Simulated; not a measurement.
System: CH₃F₃GeO, charge 0, multiplicity 1. SMILES: C[O][Ge]([F])([F])[F]
Geometry from a B3LYP-D3(BJ)/def2-TZVP optimisation:
```
O
C 1 1.4379
H 2 1.0880 1 106.28
H 2 1.0915 3 109.22 1 -120.00
H 2 1.0915 3 109.22 4 -120.00
Ge 1 1.7327 2 120.82 3 -180.00
F 6 1.7060 1 108.72 2 180.00
F 6 1.7163 7 108.32 1 122.70
F 6 1.7163 7 108.32 8 114.60
```

Wanted: atomisation energy (electronic, to ground-state atoms), in kJ/mol. Valence correlation only, unless marked. Open shells are spin-unrestricted. Spin-orbit coupling is left out. Frozen are the shells of the preceding noble gas and the d and f shells that filled before the atom's block. No relativistic terms. The coupled-cluster limit lacks core correlation, which all-electron functionals hold. Basis-set limits of correlation are two-point, X^-3; Hartree-Fock from the larger set.

| level | program | atomisation energy (kJ/mol) |
|---|---|---|
| revPBE-D4/def2-TZVPD | unnamed code + dftd4 | 3416.2 |
| BHLYP-D4/def2-TZVPD | unnamed code + dftd4 | 3275.8 |
| B2GP-PLYP/def2-TZVPD | unnamed code | [?] |
| SCS-MP2/aug-cc-pVQZ | unnamed code | 3566.6 |
| CCSD(T)/CBS(aug-cc-pVTZ,aug-cc-pVQZ) | unnamed code | 3519.5 |

Question: Fill in the missing entries.

Answer: 
- B2GP-PLYP/def2-TZVPD, atomisation energy (kJ/mol): 3428.9
